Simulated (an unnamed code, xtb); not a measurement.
# C3H8BBr: which of two structures lies lower

Structure I: a singlet given by its coordinates. Structure II: `B[C@@H](C)CBr`, a singlet. Both are isolated molecules in the gas phase, relaxed with r2SCAN-D4/def2-SVP; the shapes shown needn't be the lowest conformers.

I (Å):

```xyz
13

C    -1.5577   -0.3326   -1.5231
C    -2.2274   -1.3033   -0.5900
C    -0.4501    0.4759   -0.9060
B    -2.2936    0.1733   -2.8133
Br   -0.7485   -1.4308   -3.1549
H    -1.8898    1.1717   -3.3601
H    -3.3654   -0.3054   -3.0977
H    -2.7916   -0.7017    0.1463
H    -2.9455   -1.9499   -1.1117
H    -1.5093   -1.9225   -0.0289
H     0.2695   -0.1419   -0.3453
H     0.0833    1.0822   -1.6502
H    -0.9229    1.1689   -0.1859
```

Close contacts (Å): C1–C2 1.50, C1–C3 1.50, C1–B4 1.57, C1–Br5 2.13, B4–Br5 2.25, C2–H8 1.11, C2–H9 1.10, C2–H10 1.10, C3–H11 1.10, C3–H12 1.10, C3–H13 1.11, B4–H6 1.21, B4–H7 1.21.

II (Å):

```yaml
atoms:
  - { symbol: C, position_ang: [-0.5289, 1.6294, -0.3586] }
  - { symbol: C, position_ang: [-1.7793, 0.7477, -0.4052] }
  - { symbol: C, position_ang: [0.0107, 1.8388, 1.0464] }
  - { symbol: B, position_ang: [0.5872, 1.3270, -1.4162] }
  - { symbol: Br, position_ang: [0.8557, 0.1838, 1.7208] }
  - { symbol: H, position_ang: [1.7067, 1.7515, -1.2460] }
  - { symbol: H, position_ang: [0.3181, 0.7652, -2.4526] }
  - { symbol: H, position_ang: [-0.8131, 2.6541, -0.7185] }
  - { symbol: H, position_ang: [-2.5755, 1.1310, 0.2547] }
  - { symbol: H, position_ang: [-2.1812, 0.6853, -1.4273] }
  - { symbol: H, position_ang: [-1.5401, -0.2759, -0.0765] }
  - { symbol: H, position_ang: [-0.7669, 2.0815, 1.7854] }
  - { symbol: H, position_ang: [0.8052, 2.5956, 1.0814] }
```

Runs give these differences E(II) − E(I): GFN2-xTB +0.439 eV; HF/STO-3G +0.305 eV (at GFN2-xTB geometries); r2SCAN-D4/def2-SVP//GFN2-xTB +0.515 eV.

Q: Estimate E(II) − E(I) at the level CCSD(T)/def2-SVP + ΔMP2/def2-TZVPP.

A: Calculated at CCSD(T)/def2-SVP + ΔMP2/def2-TZVPP: E(II) − E(I) = +0.430 eV, so structure I lies lower.

The same difference at several levels:

```tsv
level	geometry	E(II) − E(I) (eV)	departure from the last row (eV)	job, with rough time for the two
GFN2-xTB	GFN2-xTB	+0.439	+0.009	optimisation
HF/STO-3G	GFN2-xTB	+0.305	−0.125	single point, 1.5 s
r2SCAN-D4/def2-SVP//GFN2-xTB	GFN2-xTB	+0.515	+0.084	single point, 12 s
r2SCAN-D4/def2-SVP	r2SCAN-D4/def2-SVP	+0.513	+0.083	optimisation, 96 s
HF/def2-SVP	r2SCAN-D4/def2-SVP	+0.172	−0.259	part of the CCSD(T) run
MP2/def2-SVP	r2SCAN-D4/def2-SVP	+0.411	−0.019	part of the CCSD(T) run
CCSD(T)/def2-SVP	r2SCAN-D4/def2-SVP	+0.400	−0.031	single point
CCSD(T)/def2-SVP + ΔMP2/def2-TZVPP	r2SCAN-D4/def2-SVP	+0.430		single point, 2.9 min
```

The levels shown agree on the order. The largest departure from CCSD(T)/def2-SVP + ΔMP2/def2-TZVPP is that of HF/def2-SVP, 0.259 eV. The last row adds to CCSD(T) the change of the MP2 difference between the two basis sets, here +0.031 eV.

With thermal terms from frequencies at re-optimised GFN2-xTB minima (ideal gas, soft modes damped towards free rotors, one conformer each, 298.15 K, 1 atm): the zero-point term adds −0.025 eV; ΔH is +0.413 and ΔG +0.375 eV.

The correlated steps freeze 13 core orbitals; the filled d shell of Br is correlated, in a basis made for valence electrons. Mirror images aren't counted in ΔG. Programs: unnamed code, xtb 6.7.1; the last row on 2 threads of AMD EPYC (Zen 3) on a shared host.
